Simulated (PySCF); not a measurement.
Unrelated species, one level of theory. Theory: TDDFT PBE0/def2-SVPD, vertical, gas phase, core orbitals frozen in the response (PySCF 2.14.0, density-fitted response routines). Geometries: GFN2-xTB; one conformer of each isolated species. Triplets are in the Tamm–Dancoff approximation. 'Strongest' means the level of largest summed f among the lowest 6 singlets; it needn't be the same kind of state in each. Ions are computed without counter-ions or solvent.

Task: Rank by computed lowest triplet energy, lowest first.
A. `CC(C)CC#[O+]`
B. `CC(C)[NH3+]`
C. `CN[Si@H](C)F`
D. `F[C@@H]1C[C@@H]1Cl`
E. `O=C[C@@H]1C=COC1=O`
F. `C/C(Cl)=C/F`

Result: E (3.68 eV), F (4.23 eV), A (5.55 eV), C (5.77 eV), D (5.98 eV), B (8.80 eV).

| SMILES | T1 (eV) | f (strongest) | f (S1) | strongest (eV) | α (au) | HOMO (eV) | S1 mainly |
| --- | --- | --- | --- | --- | --- | --- | --- |
| O=C[C@@H]1C=COC1=O | 3.68 | 0.05 | 0.001 | 5.70 | 62.8 | -7.71 | H-1→L (47%) |
| C/C(Cl)=C/F | 4.23 | 0.32 | 0.001 | 6.97 | 52.4 | -7.33 | H→L+1 (91%) |
| CC(C)CC#[O+] | 5.55 | 0.13 | 0.001 | 6.40 | 58.3 | -14.58 | H→L (62%) |
| CN[Si@H](C)F | 5.77 | 0.06 | 0.004 | 7.98 | 58.3 | -6.94 | H→L (95%) |
| F[C@@H]1C[C@@H]1Cl | 5.98 | 0.03 | 0.004 | 8.34 | 48.7 | -8.08 | H→L (96%) |
| CC(C)[NH3+] | 8.80 | 0.09 | 0.009 | 9.82 | 42.8 | -14.94 | H→L (99%) |

H and L stand for HOMO and LUMO.

Without π bonds the low states may be Rydberg-like; a valence basis with one diffuse set may place them up to an eV too high.

Run times: 6 timed runs behind this (TDDFT PBE0/def2-SVPD; inputs of 9 to 15 atoms) took 9.8 to 67 s of wall time each (median 16 s), on one thread of various AMD EPYC, Arm Neoverse and Intel Xeon processors. The hosts were shared, so the times are rough.
